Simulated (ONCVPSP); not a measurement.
PBE ONCV dataset for chromium (Cr), scalar-relativistic all-electron reference.

Cr (Z = 24), optimised norm-conserving Vanderbilt (ONCV), made with ONCVPSP 4.0.1 (PBE, scalar-relativistic). Core [Ne] 3s2, reference 3p6 3d5 4s0.75 (charge +0.25). Waves: 4s: rc 2.85 bohr, ncon 4, nbas 7, qcut 2.8 1/bohr, 2 projectors, debl 3.6 Ha; 3p: rc 1.25 bohr, ncon 4, nbas 7, qcut 11.8 1/bohr, 1 projector; 3d: rc 2.10 bohr, ncon 4, nbas 8, qcut 7.1 1/bohr, 1 projector. Local part: polynomial inside 1.00 bohr (lpopt 5, dvloc0 2 Ha). Core correction: polynomial model core, fcfact 0.7.

Problem. Does the generator finish with these settings?

Solution. Yes, a potential is produced and its reference levels are reproduced.

Problem. Estimate the cutoffs (Ha) at which the residual kinetic energy of the hardest occupied pseudo-wave falls to 1 and 0.1 mHa per electron.

Solution. 25 Ha and 30 Ha.

Problem. Does the potential have ghost states?

Solution. No bound ghost flagged; GHOST(+) flagged for s at 7.6 eV.

Problem. Which valence shell sets the plane-wave cutoff?

Solution. 3p: 25 Ha for 1 mHa per electron, against 21 Ha for 3d.

Its largest configuration-test error is -1.6 meV (3p6 3d5 4s0). 2 of 4 tests not solved or not reliable.

The ONCVPSP run behind this needed 9.1 s on one thread (processor not recorded).
